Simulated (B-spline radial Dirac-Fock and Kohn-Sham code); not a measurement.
X-ray scattering factor of Am³⁵⁺

System: the Am³⁵⁺ ion, [Kr] 4d10 4f14.

The run's input, task.json:

```json
{"items": [{
  "Z": 95,
  "q": 35,
  "cfg": [[1, 0, 2], [2, 0, 2], [2, 1, 6], [3, 0, 2], [3, 1, 6], [3, 2, 10], [4, 0, 2], [4, 1, 6], [4, 2, 10], [4, 3, 14]],
  "A": 243,
  "rrms": 5.9048,
  "do": ["scatter"],
  "s": [0.0, 0.08, 0.1, 0.12, 0.14, 0.16, 0.19, 0.23, 0.27, 0.32, 0.38, 0.46, 0.54, 0.64, 0.76, 0.91, 1.08, 1.28, 1.52, 1.8, 2.14, 2.54, 3.01],
  "pz": [0, 0.1, 0.14, 0.21, 0.3, 0.43, 0.62, 0.89, 1.3, 1.8, 2.7, 3.8, 5.5, 7.9, 11.0, 16.0, 24.0, 34.0, 49.0, 70.0, 100.0],
  "hv_scatter": [1000, 2000, 8047.8, 10000, 17479.3, 20000, 200000, 500000]
}]}
```

Command: `python xray_run.py task.json out`

Model: Dirac-Fock orbitals of the configuration average with a finite nucleus. Program: a radial finite-basis atomic code. f₀ is the Fourier transform of the spherical electron density, S the Waller-Hartree incoherent function, and s = sin θ/λ.

```tsv
s (Å⁻¹)	f₀	S
0	60.000	0.000
0.08	59.801	0.139
0.1	59.690	0.216
0.12	59.554	0.311
0.14	59.394	0.422
0.16	59.210	0.549
0.19	58.891	0.771
0.23	58.384	1.119
0.27	57.790	1.526
0.32	56.930	2.111
0.38	55.737	2.913
0.46	53.904	4.128
0.54	51.838	5.473
0.64	49.005	7.279
0.76	45.371	9.541
0.91	40.708	12.381
1.08	35.593	15.476
1.28	30.191	18.843
1.52	24.920	22.481
1.8	20.486	26.277
2.14	17.070	30.401
2.54	14.669	34.651
3.01	12.711	38.773
```

f₀ starts at the number of electrons, 60, and has fallen to half at s ≈ 1.29 Å⁻¹. The sum of ⟨r²⟩ over the electrons is 4.227 bohr².

Values without a named source are computed, but for edge energies of neutral atoms, which are taken from tables.
